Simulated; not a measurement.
A set of 12 reactions (redistribution), with CCSD(T)/CBS values in kJ/mol:

| reaction | ΔE |
| --- | --- |
| `[SiH2]1[SiH2][SiH2]1` + `CB(C)CCl` → `Cl[SiH]1[SiH2][SiH2]1` + `CB(C)C` | -147.2 |
| `[AlH2][NH][SiH3]` + `NC[SiH](N)F` → `N[SiH](F)[CH2][AlH2]` + `NN[SiH3]` | 164.7 |
| `C[SiH2][SiH]([AlH2])Cl` + `CSP` → `C[SiH]([AlH2])Cl` + `C[SiH2]SP` | -110.5 |
| `B[SiH](F)[SiH2]N` + `[NH2][InH2]` → `N[SiH2][InH2]` + `B[SiH](N)F` | -72.2 |
| `COCBC=N` + `BBN` → `N=CBN` + `BBCOC` | -11.1 |
| `C=C[SiH](C)O` + `OB[SiH](O)F` → `C=C[Si@@H](O)[Si@@H](O)F` + `CBO` | -17.1 |
| `F[SiH2]N[SiH3]` + `F[SiH](F)Cl` → `[SiH3]N[SiH2]Cl` + `F[SiH](F)F` | -11.6 |
| `[SiH3][O][In]([SH])[Br]` + `O=C(O)[SeH]` → `[OH][In]([SH])[Br]` + `O=C([SeH])O[SiH3]` | 21.6 |
| `C[CH2][Mg][NH2]` + `CO[CH2][SbH2]` → `C[O][Mg][NH2]` + `CC[CH2][SbH2]` | -198.2 |
| `B[SiH](F)CC` + `CB(C)C` → `BB(C)C` + `CC[SiH](C)F` | -15.8 |
| `B1C=N1` + `N[SiH](Cl)Br` → `NB1C=N1` + `Cl[SiH2]Br` | -23.3 |
| `CN[SiH2]N` + `OB(Br)Br` → `CN[SiH2]O` + `NB(Br)Br` | -44.1 |

Calculated with an electronic-structure code (gas phase, PBE0-D4/def2-TZVP geometries, no zero-point term in ΔE). CCSD(T)/CBS is the MP2 limit (def2-TZVPP, def2-QZVPP) plus CCSD(T) − MP2 in def2-TZVPP, frozen cores. This one scheme is used for every species. Functionals use def2-TZVPP. B3LYP here is the variant with VWN-RPA as its local correlation; programs differ in this. Elements past krypton have def2 core potentials. For Br, In, Mg, Sb, Se outer-core shells are correlated without core-valence functions, which leaves a few kJ/mol of doubt a bond. Scalar relativity is left out up to krypton. One conformer a species, not always the lowest. Close contacts that the SMILES don't draw, and that count in the energies: Al···F 2.03 Å in `N[SiH](F)[CH2][AlH2]`.

**Question.** Give the mean, mean absolute and largest difference (level minus CCSD(T)/CBS, kJ/mol) for: PBE-D4, r2SCAN-D4, B3LYP-D4, ωB97M-V, B2PLYP, PBE, r2SCAN, PBE0, B3LYP, HF/def2-TZVPP, SCS-MP2/def2-TZVPP, HF/CBS(def2), MP2/CBS(def2), CCSD/CBS(def2). (Estimate.)

**Answer.** The calculation gave: 
| level | mean | mean absolute | largest |
| --- | --- | --- | --- |
| PBE-D4 | -0.1 | 9.0 | 19.2 |
| r2SCAN-D4 | -1.9 | 4.3 | -10.8 |
| B3LYP-D4 | -0.6 | 3.2 | 8.3 |
| ωB97M-V | -1.6 | 3.4 | -10.7 |
| B2PLYP | -0.6 | 2.0 | -5.7 |
| PBE | 0.0 | 9.1 | 21.1 |
| r2SCAN | -1.9 | 4.3 | -10.9 |
| PBE0 | -1.1 | 5.3 | -14.4 |
| B3LYP | -0.5 | 4.1 | 11.3 |
| HF/def2-TZVPP | -0.1 | 5.5 | -18.6 |
| SCS-MP2/def2-TZVPP | -0.1 | 2.7 | 7.9 |
| HF/CBS(def2) | -0.3 | 5.9 | -18.4 |
| MP2/CBS(def2) | -2.3 | 3.7 | -11.0 |
| CCSD/CBS(def2) | -0.4 | 1.3 | -3.8 |

The largest T1 diagnostic in the set is 0.016, for `[NH2][InH2]` (customary mark 0.02).

CCSD(T)/CBS is a level of theory with its own doubt, and the functionals carry their triple-zeta basis error, so these figures describe this set and don't rank the functionals.

Wall times of runs on species here (5 to 14 atoms): PBE-D4/def2-TZVPP single point (47 runs), 0.75 to 6.5 s each on 2 to 4 threads, plus one NVIDIA H100 GPU for one of the runs; B3LYP-D4/def2-TZVPP single point (47 runs), 0.95 to 15 s each on 2 to 4 threads, plus one NVIDIA H100 GPU for one of the runs; B97M-V/def2-TZVPP single point (34 runs), 2.5 to 21 s each on 2 to 4 threads; CCSD(T)/def2-QZVPP single point (3 runs), 13 s to 6 min each on 2 threads, plus one NVIDIA H100 GPU for 2 of the runs; PBE0-D4/def2-TZVP relaxation (47 runs), 6 s to 2.6 min each on 2 to 4 threads, plus one NVIDIA H100 GPU for 4 of the runs; PBE0-D4/def2-TZVP vibrational analysis (34 runs), 18 s to 5.9 min each on 2 to 4 threads, plus one NVIDIA H100 GPU for one of the runs. They ran on various AMD EPYC, Arm Neoverse and Intel Xeon processors (where recorded). Some hosts and some GPUs were shared, so the times are rough. The program was a development build.
